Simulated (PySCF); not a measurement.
The vertical singlet excitations below were computed for one of the candidates. The calculation used TDDFT CAM-B3LYP/def2-SVPD, vertical, gas phase, core orbitals frozen in the response in PySCF. Geometries: PBE0-D3(BJ)/def2-SVP, one conformer each.

```json
{"state": "S1", "E (eV)": "8.68", "λ (nm)": "142.9", "f": "0.0076"}
{"state": "S2", "E (eV)": "9.30", "λ (nm)": "133.3", "f": "0.018"}
{"state": "S3", "E (eV)": "9.65", "λ (nm)": "128.5", "f": "0.018"}
{"state": "S4", "E (eV)": "9.76", "λ (nm)": "127.0", "f": "0.0048"}
{"state": "S5", "E (eV)": "9.91", "λ (nm)": "125.1", "f": "0.0020"}
{"state": "S6", "E (eV)": "10.12", "λ (nm)": "122.5", "f": "0.032"}
```

Orbital energies (eV): HOMO-3 -12.02, HOMO-2 -11.66, HOMO-1 -11.27, HOMO -10.46, LUMO 1.25, LUMO+1 1.69, LUMO+2 1.95.

Question: Which structure fits?
A. `O(COCC(F)(F)F)C`
B. `F[C@@H]1CCOC[C@@H](F)C1`
C. `O=C(F)c1ccc(O)cc1`
D. `CO[C@](C)(F)OC(F)F`

Answer: D. Its S1, at 8.68 eV, is the highest among the candidates; the nearest of the others has S1 at 7.93 eV. S1 is HOMO→LUMO (75%), HOMO→LUMO+1 (15%). Löwdin shares by element: HOMO oxygen 56% or more, carbon 16% or more, hydrogen 15% or more; LUMO carbon 37% or more, fluorine 9% or more (atoms not listed hold the other 54%). At the same level the other candidates give, for their lowest levels:
- `COCOCC(F)(F)F`: 7.93 eV (f 0.009); 8.34 eV (f 0.018); 8.71 eV (f 0.028); 8.80 eV (f 0.034); 8.94 eV (f 0.032); HOMO -9.87, LUMO 1.13 eV
- `O=C(F)c1ccc(O)cc1`: 5.08 eV (f 0.001); 5.23 eV (f 0.332); 5.57 eV (f 0.000); 6.28 eV (f 0.264); 6.39 eV (f 0.000); HOMO -8.52, LUMO -0.68 eV
- `F[C@@H]1CCOC[C@@H](F)C1`: 7.39 eV (f 0.004); 8.11 eV (f 0.043); 8.34 eV (f 0.055); 8.45 eV (f 0.004); 8.68 eV (f 0.008); T1 7.24 eV; HOMO -9.19, LUMO 1.16 eV

Shape of the structure used: `[CH3:1][O:2][C@:3]([CH3:4])([F:5])[O:6][CH:7]([F:8])[F:9]`: C1–O2–C3–C4 -179°, O2–C3–O6–C7 170°, C3–O6–C7–F8 -154°.
Triplets come from the Tamm–Dancoff approximation.

Without π bonds the low states are Rydberg-like; a valence basis with one diffuse set may place them up to an eV too high.

Time and hardware: 4 timed runs behind this (TDDFT CAM-B3LYP/def2-SVPD; inputs of 15 to 19 atoms) took 80 s to 6.3 min of wall time each, on one thread of Intel Xeon Platinum 8488C (where recorded). Some hosts were shared with other jobs.
